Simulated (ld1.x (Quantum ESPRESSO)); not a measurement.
# polonium (Po): excitation energies, all-electron against PAW

```
Element                 : polonium (Po)
Generator               : ld1.x (Quantum ESPRESSO) 7.5
Type                    : PAW
Functional              : LDA (PZ)
Relativity              : fully relativistic
Frozen core             : [Xe] 4f14
Valence charge          : 16
Reference configuration : 5d10 6s2 6p3 (charge +1)
Partial waves           : 6s (bound): rcut 1.90, rcutus 2.15 bohr; 6s channel at 3.35 Ry: rcut 1.90, rcutus 2.15 bohr; 6p (bound): rcut 2.00, rcutus 2.20 bohr; 6p channel at -0.6 Ry: rcut 2.00, rcutus 2.20 bohr; 5d (bound): rcut 1.20, rcutus 1.30 bohr; 5d channel at -2.4 Ry: rcut 1.20, rcutus 1.30 bohr; 5f channel at 0.2 Ry: rcut 1.50, rcutus 1.75 bohr; 5f channel at 2.6 Ry: rcut 1.50, rcutus 1.75 bohr
Local potential         : all-electron potential smoothed inside 1.25 bohr (lloc = -2)
Core correction         : a·sin(br)/r model core, default radius (core density twice the valence density)
Augmentation charge     : PSQ, inside the norm-conserving radii
```

Open shells are filled in proportion to 2j + 1 (rel_dist='average').

Energies are relative to the spin-unpolarised reference configuration 5d10 6s2 6p3; without spin polarisation the order of configurations can differ from experiment. Not all tests gave a result: test run stopped at test 4 of 7 (negative rho).

```tsv
valence configuration	charge	ΔE all-electron (eV)	error AE − PS (meV)
5d10 6s2 6p4	0	-9.616	0.0
5d10 6s2 6p2	+2	17.491	-0.1
5d10 6s2 6p1	+3	43.607	+1210
```

These tests converged, but a pseudo level misses the all-electron one widely, so the file describes the atom poorly there or has found another state: 5d10 6s2 6p1: 5d by 4.8 eV (a node warning on the way).

The ghost test of this file was not conclusive.

The run behind this took 3 s of wall time on one thread (processor not recorded).
